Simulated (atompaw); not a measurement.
## PBEsol PAW (atompaw) dataset for Al (Z = 13), scalar-relativistic all-electron reference.

atompaw 4.2.0.5 was run on this input:

```
Al 13
GGA-PBESOL scalarrelativistic loggrid 1500 logderivrange -3 5 201
3 3 0 0 0 0
3 1 1
0 0 0
c
c
v
c
v
2
2.55 1.90 1.95 2.50
y
4.7
n
y
0.45
n
y
0.25
y
1.6
n
custom rrkj gramschmidtortho besselshape
bessel
2.55
2.55
2.55
2.55
2.20
2.55
PWSCFOUT
UPFDX 0.0125d0 UPFXMIN -7.d0 UPFZMESH 13.d0
END
```

Command:

```bash
atompaw < Al.input > Al.log
```

Resulting log (summary file):

```
Completed calculations for Al (AE)

 Exchange-correlation type: GGA, Perdew-Burke-Ernzerhof modified (PBEsol)

 Radial integration grid is logarithmic
 r0 =   6.0512684E-04 h =   7.8666489E-03   n =      1500 rmax =   8.0000000E+01

 Scalar relativistic calculation

 AEatom converged in  31 iterations
   nz     =  13.00
   delta  =       3.939903130933E-17

 All Electron Orbital energies:
  n  l      occupancy      energy
  1  0      2.0000000E+00 -1.1082375E+02
  2  0      2.0000000E+00 -7.9266217E+00
  3  0      2.0000000E+00 -5.6704575E-01
  2  1      6.0000000E+00 -5.1110552E+00
  3  1      1.0000000E+00 -1.9768052E-01

 Total energy
   Total                    :     -484.39227473549533

 ---
 Completed calculations for Al (SC)

 Exchange-correlation type: GGA, Perdew-Burke-Ernzerhof modified (PBEsol)

 Radial integration grid is logarithmic
 r0 =   6.0512684E-04 h =   7.8666489E-03   n =      1500 rmax =   8.0000000E+01

 Scalar relativistic calculation

 SCatom converged in   1 iterations
   nz     =  13.00
   delta  =       3.862666314523E-19

 Valence Electron Orbital energies:
  n  l      occupancy      energy
   3  0      2.0000000E+00 -5.6704575E-01
   3  1      1.0000000E+00 -1.9768052E-01

 Total energy
   Total                    :     -484.39227473549175
   Valence                  :      -38.21433271619996

 PAW parameters:
       lmax =            2
         rc =    2.5502840337800681
        irc =         1062
   rc_shape =    1.9060986506117872
    rc_vloc =    1.9516319362573524
    rc_core =    2.5104642050711359
   Vloc: truncated form - Vps(r)=A.sin(qr)/r for r<rc
   Projector type: RRKJ pseudization + Gram-Schmidt ortho.
   Bessel compensation charge shape zeroed at   1.9061E+00

 Number of basis functions     6
 No.   n  nodes  l      Energy         Cp coeff         Occ
  1    3    2    0   -0.5670458E+00  0.1000000E+01  0.2000000E+01
  2  999    3    0    0.4700000E+01  0.2845237E+00  0.0000000E+00
  3    3    1    1   -0.1976805E+00  0.1000000E+01  0.1000000E+01
  4  999    2    1    0.4500000E+00  0.3164264E-01  0.0000000E+00
  5  999    0    2    0.2500000E+00  0.1000000E+01  0.0000000E+00
  6  999    1    2    0.1600000E+01 -0.1160407E+00  0.0000000E+00

 Eigenvalues of overlap operator (in the basis of projectors):
    1        4.09528878E-02
    2        6.60872436E-01
    3        7.16366906E-01
    4        9.37326638E-01
    5        3.19744025E+00
    6        4.21989622E+01

 Orbital leakage outside PAW augmentation regions
   orb  is_core?  %out_of_sphere
   1 0    T          -0.00
   2 0    T           0.00
   3 0    F          43.83
   2 1    T           0.02
   3 1    F          68.85

 Summary of PAW energies
   Total valence energy     :    -38.21433608169960
   Smooth energy            :      5.67992963015696
   One center               :    -43.89426571185655
   Smooth kinetic           :      1.40133789068134
   Vloc energy              :      0.86997214115890
   Smooth exch-corr         :     -1.51485512482127
   One-center xc            :    -34.33338337457624

  Detected negative values for pseudo core + nhat
    which may cause trouble
  Please try reducing rc_core and or adjusting compensation charge shape
```

The run took about 1.6 s on one core of a shared server CPU.
